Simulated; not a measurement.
Values are calculated unless marked as measured or tabulated.
Minus the highest occupied eigenvalue as an estimate of the ionisation energy, Po to Po19+. The LB94 potential has the -1/r tail that LDA and GGA lack but no energy functional. Code: a radial shooting solver on a logarithmic mesh with Libxc functionals. Model: non-relativistic Kohn-Sham, LB94 model potential, spin-polarised, spherical densities, point nucleus; open shells are filled with parallel spins first (spin-orbit coupling, left out, can overturn this in heavy ions); relativity is left out, which matters for an element this heavy.

species,configuration,HOMO,-e(HOMO) (eV),<r> (bohr),"IE, NIST (eV)",kind
Po,[Hg] 6p4,6p down,9.830,2.76,8.418,exp.
Po+,[Hg] 6p3,6p up,17.938,2.65,19,semi-emp.
Po2+,[Hg] 6p2,6p up,26.501,2.50,27,semi-emp.
Po3+,[Hg] 6p1,6p up,35.793,2.38,36,theory
Po4+,[Hg],6s,55.972,2.03,57,theory
Po5+,[Xe] 4f14 5d10 6s1,6s up,67.561,1.98,69,theory
Po6+,[Xe] 4f14 5d10,5d,113.01,1.13,108,theory
Po7+,[Xe] 4f14 5d9,5d down,131.97,1.11,125,theory
Po8+,[Xe] 4f14 5d8,5d down,151.59,1.08,146,theory
Po9+,[Xe] 4f14 5d7,5d down,171.85,1.06,166,theory
Po10+,[Xe] 4f14 5d6,5d down,192.75,1.04,186,theory
Po11+,[Xe] 4f14 5d5,5d up,216.01,1.03,209,theory
Po12+,[Xe] 4f14 5d4,5d up,237.90,1.01,235,theory
Po13+,[Xe] 4f14 5d3,5d up,260.31,0.997,257,theory
Po14+,[Xe] 4f14 5d2,5d up,283.24,0.982,281,theory
Po15+,[Xe] 4f14 5d1,5d up,306.72,0.967,304,theory
Po16+,[Xe] 4f14,5p,402.87,0.875,416,theory
Po17+,[Kr] 4d10 4f14 5s2 5p5,5p down,429.11,0.864,444,theory
Po18+,[Kr] 4d10 4f14 5s2 5p4,5p down,455.86,0.854,473,theory
Po19+,[Kr] 4d10 4f14 5s2 5p3,5p up,484.20,0.849,502,theory

Reference values: NIST Atomic Spectra Database (exp. = measured, semi-emp. = semi-empirical, theory = theoretical value adopted there). Relativity is left out here, which matters for elements this heavy. Open shells are spherical and high-spin; term and fine-structure splittings are not resolved.

Run times: 20 timed runs behind this needed 0.16 to 2.8 s of wall time each (median 0.18 s), on one thread (processor not recorded).
